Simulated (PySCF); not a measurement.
Species: C7H14GeO.
Geometry (PBE0-D3(BJ)/def2-SVP, Å), atoms numbered from 1 in this order:
```
atom  x, y, z in Å
C1    -2.919   -0.707    0.789
C2    -2.014   -0.388   -0.389
C3    -0.754    0.383    0.003
C4     0.103    0.774   -1.170
C5     1.429    0.577   -1.170
C6     2.113   -0.027    0.020
O7     2.967   -1.056   -0.401
C8     3.757   -1.573    0.620
Ge9    0.549   -0.586    1.138
H10   -3.246    0.212    1.301
H11   -2.402   -1.334    1.535
H12   -3.820   -1.252    0.470
H13   -1.722   -1.322   -0.901
H14   -2.577    0.200   -1.137
H15   -1.060    1.296    0.551
H16   -0.387    1.225   -2.042
H17    2.052    0.847   -2.030
H18    2.701    0.753    0.553
H19    3.146   -2.015    1.434
H20    4.391   -2.363    0.194
H21    4.410   -0.799    1.074
H22    0.579   -0.122    2.609
H23    0.334   -2.112    1.076
```

Computed, not measured: PySCF, TDDFT B3LYP/def2-SVPD, vertical, gas phase, core orbitals frozen in the response. Relativistic effects, spin–orbit coupling among them, are left out although an element past zinc is present.

Transition dipole moments from the ground state, in atomic units and in the frame of the coordinates above (overall signs are arbitrary), for the states with f of 0.002 or more among the lowest 8:

```tsv
state	E (hartree)	μx	μy	μz
S1	0.2042	-0.206	0.041	-0.207
S2	0.2209	-0.152	-0.167	0.040
S3	0.2260	0.302	0.202	-0.335
S5	0.2433	0.557	0.178	-0.118
S6	0.2439	-0.642	0.110	0.066
S7	0.2466	-0.044	-0.271	0.224
S8	0.2474	0.180	-0.155	0.001
```

Task: Work out the oscillator strengths.

Result: f = (2/3) ΔE |μ|² with ΔE in hartree (27.2114 eV).

```json
{"state": "S1", "|μ|² (au)": "0.087", "|μ| (D)": "0.75", "f": "0.012"}
{"state": "S2", "|μ|² (au)": "0.053", "|μ| (D)": "0.58", "f": "0.008"}
{"state": "S3", "|μ|² (au)": "0.244", "|μ| (D)": "1.26", "f": "0.037"}
{"state": "S5", "|μ|² (au)": "0.356", "|μ| (D)": "1.52", "f": "0.058"}
{"state": "S6", "|μ|² (au)": "0.428", "|μ| (D)": "1.66", "f": "0.070"}
{"state": "S7", "|μ|² (au)": "0.126", "|μ| (D)": "0.90", "f": "0.021"}
{"state": "S8", "|μ|² (au)": "0.057", "|μ| (D)": "0.60", "f": "0.009"}
```

Task: Which bond between heavy atoms lies closest to the direction of the S6 transition dipole?

Result: C4–C5, at 6° from it; next C6–Ge9 at 39°.

Task: What angle do the transition dipoles of S6 and S7 make?

Result: |cos θ| = |μa·μb| / (|μa| |μb|) = 0.06, so θ ≈ 87° (taken between 0 and 90°, since the signs are arbitrary).

Task: How is the summed strength of these states shared among x, y and z?

Result: (2/3) Σ ΔE μα² gives 0.146 for x, 0.034 for y and 0.034 for z, 0.214 in all.

All these states lie below the vertical ionisation energy of 8.48 eV (ΔSCF).

The run took 11 min on one thread of an Arm Neoverse N1, shared host with 64 logical CPUs at a one-minute load of 17, and the process peaked at 1.4 GiB of memory.

One conformer stands for the species.
